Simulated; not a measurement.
One change: `[F][AlH][CH2][SiH2]S` becomes `[SiH3]OC[SiH2]S`.

PBE0-D4/def2-TZVP geometries, multiplicity 1. Each molecule was computed in one conformer, which needn't be the lowest.

```tsv
property	`[F][AlH][CH2][SiH2]S`
LUMO energy (ωB97M-V/def2-TZVPP) / eV	1.22
HOMO energy (B3LYP/def2-TZVPP) / eV	-7.53
LUMO energy (PBE0/def2-TZVPP) / eV	-0.49
HOMO energy (ωB97M-V/def2-TZVPP) / eV	-9.90
LUMO energy (PBE/def2-TZVPP) / eV	-1.37
size of the dipole moment (PBE/def2-TZVPP) / D	2.90
```

Task: What does the change do to each property? (Estimate.)

Result: The calculation gave: 
| property | `[SiH3]OC[SiH2]S` | shift |
| --- | --- | --- |
| LUMO energy (ωB97M-V/def2-TZVPP) / eV | 1.57 | 0.35 |
| HOMO energy (B3LYP/def2-TZVPP) / eV | -7.12 | 0.41 |
| LUMO energy (PBE0/def2-TZVPP) / eV | -0.13 | 0.36 |
| HOMO energy (ωB97M-V/def2-TZVPP) / eV | -9.57 | 0.33 |
| LUMO energy (PBE/def2-TZVPP) / eV | -1.02 | 0.35 |
| size of the dipole moment (PBE/def2-TZVPP) / D | 1.61 | -1.29 |

Dipoles are sizes alone; their direction can turn.

B3LYP here is the variant with VWN-RPA as its local correlation; programs differ in this.

Positive LUMOs are unbound, so they and the gaps depend on the basis.

Wall times of runs on species here (11 to 13 atoms): PBE0-D4/def2-TZVPP single point (2 runs), 2.9 to 6 s each; PBE0-D4/def2-TZVP vibrational analysis, 4.9 min. They ran on 4 threads of Intel Xeon Platinum 8488C (where recorded). Some hosts were shared, so the times are rough. The program was a development build.
